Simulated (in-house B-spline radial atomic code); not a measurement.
Ionising the neptunium ion Np⁵⁹⁺ with different functionals

Computed with an all-electron radial atomic-structure program (B-spline basis): four-component Dirac-Coulomb Hamiltonian, Fermi nucleus of rms radius 5.74355 fm, spin-restricted, spherical fractional occupations for the functionals. The ionisation energy is the difference of two self-consistent energies, [Ar] 3d10 4s2 4p4 → [Ar] 3d10 4s2 4p3, without Breit or QED terms; ε is the level of the shell that loses the electron (mean over j). The electron is taken from both j subshells in proportion to 2j + 1, so the result is a j average, not the step between ground levels.

```tsv
method	rung	ΔSCF (eV)	-ε(4p) (eV)
RPBE	GGA	?	?
PBE	GGA	3990.4	3951.4
PBEsol	GGA	3990.3	3951.3
PW91	GGA	?	?
```

(1) What does PW91 give?

(2) What does RPBE give?

(3) How do they compare with the NIST value?

## Answers

(1) ΔSCF 3991.1 eV, and -ε(4p) = 3952.1 eV.

(2) ΔSCF 3990.3 eV, and -ε(4p) = 3951.4 eV.

(3) NIST lists 3872 eV ± 7 (tabulated theory, ground level to ground level). Errors run from +118.3 to +119.1 eV. The correlated functionals all miss on the same side by more than they spread, so the cause is common to them (Breit-QED terms, spin polarisation, the choice among j levels, multiplet and fine-structure energies, or a listed next ion that isn't the cheapest removal here) and closeness doesn't rank the functionals.

Run times: 4 timed runs behind this took 0.53 to 0.84 s of wall time each, on one thread (processor not recorded).
